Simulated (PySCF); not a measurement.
From one molecule to another.

First species: C4H10OSi.
Geometry (GFN2-xTB, Å), atoms numbered from 1 in this order:
```
atom  x, y, z in Å
C1     2.771   -0.804    0.293
C2     1.552   -0.698   -0.198
C3     0.940    0.579   -0.679
C4    -0.361    0.882    0.069
O5    -1.324   -0.079   -0.243
Si6   -2.825   -0.267    0.327
H7     3.427    0.048    0.370
H8     3.170   -1.745    0.632
H9     0.904   -1.561   -0.266
H10    1.632    1.412   -0.540
H11    0.704    0.488   -1.743
H12   -0.730    1.875   -0.217
H13   -0.174    0.887    1.150
H14   -3.654    0.911    0.047
H15   -2.826   -0.475    1.779
H16   -3.213   -1.443   -0.433
```

Second species: C5H6O2S2.
SMILES: `O=S(=O)(C)c1ccsc1`

Levels: B3LYP/def2-SVPD for dipole moment, HOMO energy, LUMO energy, HOMO–LUMO gap, static isotropic polarisability and electronic spatial extent ⟨r²⟩ about the centre of nuclear charge; TDDFT B3LYP/def2-SVPD for lowest singlet excitation; TDA B3LYP/def2-SVPD for lowest triplet excitation (Tamm–Dancoff); GFN2-xTB for rotational constant A and rotational constant C. Geometries: GFN2-xTB. Each species is one conformer at its optimised geometry, gas phase, non-relativistic unless stated. Electronic properties by PySCF.

Dipoles, sizes and rotational constants follow the conformer. The torsions of the flexible species, by atom-mapped SMILES:
- `[CH2:1]=[CH:2][CH2:3][CH2:4][O:5][SiH3:6]`: C1–C2–C3–C4 -123°, C2–C3–C4–O5 -66°, C3–C4–O5–Si6 177°
- `[CH3:1][S:2](=[O:3])(=[O:4])[c:5]1[cH:6][cH:7][s:8][cH:9]1`: C1–S2–C5–C6 -81°

```csv
property,column X,column Y
dipole moment,4.96 D,0.97 D
HOMO energy,-7.52 eV,-7.24 eV
LUMO energy,-1.52 eV,-0.15 eV
HOMO–LUMO gap,6.00 eV,7.09 eV
lowest singlet excitation,5.59 eV,6.55 eV
lowest triplet excitation (Tamm–Dancoff),3.85 eV,4.56 eV
static isotropic polarisability,101.2 au,80.6 au
electronic spatial extent ⟨r²⟩ about the centre of nuclear charge,1625 bohr²,1124 bohr²
rotational constant A,2.793 GHz,8.332 GHz
rotational constant C,0.707 GHz,1.065 GHz
```

**Question.** Which column belongs to which species?

**Answer.** Column X is the second species and column Y the first. The first has 16 atoms and 56 electrons, the second 15 and 84.

**Question.** How does each property change from the first species to the second?

**Answer.** dipole moment +3.99 D; HOMO energy -0.28 eV; LUMO energy -1.37 eV; HOMO–LUMO gap -1.09 eV; lowest singlet excitation -0.96 eV; lowest triplet excitation (Tamm–Dancoff) -0.71 eV; static isotropic polarisability +20.6 au; electronic spatial extent ⟨r²⟩ about the centre of nuclear charge +501 bohr²; rotational constant A -5.539 GHz; rotational constant C -0.358 GHz.

On the first: The polarisability is 11.95 Å³ as a volume (1 au = 0.148185 Å³), or 1.44 au for each of the 56 electrons. The principal polarisabilities are 68.0, 74.2 and 99.7 au; their mean is the isotropic value.

On the second: No computed singlet falls in the visible range (750 to 380 nm, 1.65 to 3.26 eV); S1 lies 2.33 eV above its blue end. The dipole matches unit charges of opposite sign 1.03 Å apart (1 e·Å = 4.8032 D).

Cost: of two timed runs behind this (TDDFT B3LYP/def2-SVPD; inputs of 15 to 16 atoms), the shorter took 30 s of wall time and the longer 92 s, on one thread of Arm Neoverse V1 (where recorded). Some hosts were shared, so the times are rough.
